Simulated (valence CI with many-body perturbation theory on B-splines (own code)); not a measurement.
Which ion has this spectrum?

A relativistic CI+MBPT calculation for an atom or ion with 83 electrons gives these levels (cm⁻¹):

```tsv
J	Parity	E	g
5/2	odd	0.0	0.76
7/2	odd	75420	0.98
5/2	odd	80879	0.92
3/2	odd	84487	0.84
1/2	odd	92549	-0.07
15/2	odd	98827	0.99
9/2	odd	99672	1.01
11/2	odd	105746	1.00
7/2	even	107941	0.61
13/2	odd	109222	0.99
7/2	odd	113508	1.07
9/2	even	122834	0.94
9/2	odd	124262	1.08
5/2	odd	130555	1.25
```

The energies are calculated, and their last digits are not significant.

Task: Which is it?
A. Ts34+
B. Lv33+
C. Og35+
D. Fl31+

Result: A. Ts34+, ground level (5f5/2^5) J=5/2.

Cost: the run behind this took 25 min on one thread of Intel Xeon at 2.3 GHz. The host was shared, so the time is rough.
